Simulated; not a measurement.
Molecular dynamics of C₂H₇AlFN

input.yaml

```yaml
crystal:
  periodic: [false, false, false]
  atoms:
    - { symbol: "N", position_ang: [-1.322429, 0.490233, 1.108157] }
    - { symbol: C, position_ang: [-0.247702, -0.366211, 0.519153] }
    - { symbol: Al, position_ang: [1.557919, 0.372242, 0.388635] }
    - { symbol: C, position_ang: [-0.256689, -0.542544, -1.031631] }
    - { symbol: F, position_ang: [1.062642, -0.016563, -1.398335] }
    - { symbol: H, position_ang: [-1.257872, 1.43153, 0.636465] }
    - { symbol: H, position_ang: [-2.252072, 0.122347, 0.764334] }
    - { symbol: H, position_ang: [-0.325188, -1.359809, 0.984593] }
    - { symbol: H, position_ang: [2.719483, -0.534444, 0.651908] }
    - { symbol: H, position_ang: [1.694262, 1.864117, 0.399071] }
    - { symbol: H, position_ang: [-0.289017, -1.58558, -1.410544] }
    - { symbol: H, position_ang: [-1.006438, 0.069684, -1.577706] }
basis:
  gaussian: { orbitals: STO-3G }
hamiltonian:
  xc: pbe0
md:
  timestep: 0.5
  n_steps: 198
  ensemble: nve
  temperature: 500.0
  initial_velocities: maxwell_boltzmann
  seed: 475758
```

Run as:

```bash
$ dft run input.yaml --threads 1 --pin off --max-ram 2048MiB --backend cpu --events-out ev --progress --plain --runs-dir out
```

It starts from a relaxed structure.

Output, in part (one step line in 7, the closing report, with atoms numbered from 0):

```
md step     0: t =     0.00 fs  T =   500.0 K  F+E_penalty+E_count = -12818.58519254 eV  E_kin = 0.646300 eV  conserved = -12817.93889255 eV  (21 SCF iters)
md step     7: t =     3.50 fs  T =   301.6 K  F+E_penalty+E_count = -12818.32619090 eV  E_kin = 0.389832 eV  conserved = -12817.93635929 eV  (25 SCF iters)
md step    14: t =     7.00 fs  T =   181.7 K  F+E_penalty+E_count = -12818.17048898 eV  E_kin = 0.234889 eV  conserved = -12817.93559985 eV  (20 SCF iters)
md step    21: t =    10.50 fs  T =   260.7 K  F+E_penalty+E_count = -12818.27458620 eV  E_kin = 0.336968 eV  conserved = -12817.93761812 eV  (26 SCF iters)
md step    28: t =    14.00 fs  T =   258.1 K  F+E_penalty+E_count = -12818.27116092 eV  E_kin = 0.333615 eV  conserved = -12817.93754553 eV  (26 SCF iters)
md step    35: t =    17.50 fs  T =   207.3 K  F+E_penalty+E_count = -12818.20409365 eV  E_kin = 0.267964 eV  conserved = -12817.93612945 eV  (22 SCF iters)
md step    42: t =    21.00 fs  T =   161.8 K  F+E_penalty+E_count = -12818.14517720 eV  E_kin = 0.209115 eV  conserved = -12817.93606260 eV  (26 SCF iters)
md step    49: t =    24.50 fs  T =   263.6 K  F+E_penalty+E_count = -12818.27860725 eV  E_kin = 0.340741 eV  conserved = -12817.93786616 eV  (26 SCF iters)
md step    56: t =    28.00 fs  T =   307.2 K  F+E_penalty+E_count = -12818.33455484 eV  E_kin = 0.397075 eV  conserved = -12817.93747999 eV  (26 SCF iters)
md step    63: t =    31.50 fs  T =   233.8 K  F+E_penalty+E_count = -12818.23814913 eV  E_kin = 0.302177 eV  conserved = -12817.93597229 eV  (26 SCF iters)
md step    70: t =    35.00 fs  T =   246.1 K  F+E_penalty+E_count = -12818.25543665 eV  E_kin = 0.318122 eV  conserved = -12817.93731422 eV  (22 SCF iters)
md step    77: t =    38.50 fs  T =   233.1 K  F+E_penalty+E_count = -12818.23918619 eV  E_kin = 0.301255 eV  conserved = -12817.93793077 eV  (25 SCF iters)
md step    84: t =    42.00 fs  T =   208.9 K  F+E_penalty+E_count = -12818.20649724 eV  E_kin = 0.270052 eV  conserved = -12817.93644561 eV  (26 SCF iters)
md step    91: t =    45.50 fs  T =   217.6 K  F+E_penalty+E_count = -12818.21773936 eV  E_kin = 0.281218 eV  conserved = -12817.93652161 eV  (26 SCF iters)
md step    98: t =    49.00 fs  T =   185.3 K  F+E_penalty+E_count = -12818.17678071 eV  E_kin = 0.239455 eV  conserved = -12817.93732554 eV  (26 SCF iters)
md step   105: t =    52.50 fs  T =   251.0 K  F+E_penalty+E_count = -12818.26208679 eV  E_kin = 0.324457 eV  conserved = -12817.93762954 eV  (22 SCF iters)
md step   112: t =    56.00 fs  T =   239.4 K  F+E_penalty+E_count = -12818.24513183 eV  E_kin = 0.309396 eV  conserved = -12817.93573633 eV  (25 SCF iters)
md step   119: t =    59.50 fs  T =   305.9 K  F+E_penalty+E_count = -12818.33209188 eV  E_kin = 0.395427 eV  conserved = -12817.93666443 eV  (26 SCF iters)
md step   126: t =    63.00 fs  T =   337.1 K  F+E_penalty+E_count = -12818.37374181 eV  E_kin = 0.435759 eV  conserved = -12817.93798263 eV  (26 SCF iters)
md step   133: t =    66.50 fs  T =   281.8 K  F+E_penalty+E_count = -12818.30118297 eV  E_kin = 0.364283 eV  conserved = -12817.93689954 eV  (25 SCF iters)
md step   140: t =    70.00 fs  T =   281.3 K  F+E_penalty+E_count = -12818.29969768 eV  E_kin = 0.363666 eV  conserved = -12817.93603155 eV  (23 SCF iters)
md step   147: t =    73.50 fs  T =   254.3 K  F+E_penalty+E_count = -12818.26600693 eV  E_kin = 0.328665 eV  conserved = -12817.93734222 eV  (26 SCF iters)
md step   154: t =    77.00 fs  T =   193.5 K  F+E_penalty+E_count = -12818.18772932 eV  E_kin = 0.250068 eV  conserved = -12817.93766106 eV  (26 SCF iters)
md step   161: t =    80.50 fs  T =   214.1 K  F+E_penalty+E_count = -12818.21320625 eV  E_kin = 0.276687 eV  conserved = -12817.93651882 eV  (26 SCF iters)
md step   168: t =    84.00 fs  T =   269.3 K  F+E_penalty+E_count = -12818.28440798 eV  E_kin = 0.348060 eV  conserved = -12817.93634828 eV  (26 SCF iters)
md step   175: t =    87.50 fs  T =   349.3 K  F+E_penalty+E_count = -12818.38954658 eV  E_kin = 0.451501 eV  conserved = -12817.93804521 eV  (26 SCF iters)
md step   182: t =    91.00 fs  T =   290.5 K  F+E_penalty+E_count = -12818.31294949 eV  E_kin = 0.375524 eV  conserved = -12817.93742591 eV  (26 SCF iters)
md step   189: t =    94.50 fs  T =   190.4 K  F+E_penalty+E_count = -12818.18185494 eV  E_kin = 0.246059 eV  conserved = -12817.93579638 eV  (25 SCF iters)
md step   196: t =    98.00 fs  T =   226.4 K  F+E_penalty+E_count = -12818.22973864 eV  E_kin = 0.292638 eV  conserved = -12817.93710094 eV  (23 SCF iters)
md step   198: t =    99.00 fs  T =   197.8 K  F+E_penalty+E_count = -12818.19175597 eV  E_kin = 0.255689 eV  conserved = -12817.93606705 eV  (22 SCF iters)
Total energy: -12818.19177360 eV, -471.0598591974 hartree
Atom 0 at    -1.390345     0.427496     1.076798 Å, force    -0.592106     1.231906     0.946295 eV/Å
Atom 1 at    -0.224072    -0.267927     0.533928 Å, force    -0.284716    -2.394820     0.619825 eV/Å
Atom 2 at     1.599803     0.361388     0.359888 Å, force     0.306447     0.698567     0.692694 eV/Å
Atom 3 at    -0.260862    -0.468493    -0.979494 Å, force     0.071066    -2.369838    -1.297888 eV/Å
Atom 4 at     1.051582    -0.053407    -1.390832 Å, force     1.479754     0.294352    -0.181660 eV/Å
Atom 5 at    -1.618530     1.293679     0.521433 Å, force     0.397910    -0.129749     0.005293 eV/Å
Atom 6 at    -2.250215    -0.153739     0.962631 Å, force    -0.147354    -0.383504    -0.159593 eV/Å
Atom 7 at    -0.250266    -1.304183     0.991514 Å, force     0.204903     1.133390    -0.209339 eV/Å
Atom 8 at     2.612132    -0.562199     0.969930 Å, force     0.059736    -0.120287    -0.420556 eV/Å
Atom 9 at     1.925980     1.816545     0.215249 Å, force    -0.069301     0.006404    -0.047635 eV/Å
Atom 10 at    -0.383122    -1.475609    -1.506236 Å, force    -0.089981     0.674765     1.053271 eV/Å
Atom 11 at    -0.953580     0.196609    -1.439868 Å, force    -1.336357     1.358814    -1.000706 eV/Å
Dipole moment:    -0.326501    -0.228996    -0.655262 e Å
```

All steps were run. The conserved energy stayed within 0.29 meV per atom of its start (net change 0.24 meV per atom), so the integration is sound. The temperature averaged 0.52 of the 500 K drawn at the start: a run that starts near a minimum puts about half its kinetic energy into the potential. A run of 0.099 ps of so small a system gives no equilibrium averages. Limits of this set-up: minimal basis.

The same pairs are bonded in the first frame and the last. Pairs count as bonded within 1.25 times the sum of covalent radii (0.12 Å more for H–H).

Last frame:

```xyz
12
Properties=species:S:1:pos:R:3
N -1.390 0.427 1.077
C -0.224 -0.268 0.534
Al 1.600 0.361 0.360
C -0.261 -0.469 -0.980
F 1.052 -0.053 -1.391
H -1.619 1.294 0.521
H -2.250 -0.154 0.963
H -0.250 -1.304 0.992
H 2.612 -0.562 0.970
H 1.926 1.817 0.215
H -0.383 -1.476 -1.506
H -0.954 0.197 -1.440
```

Time of the run: 13 min on 1 CPU thread of a shared host.
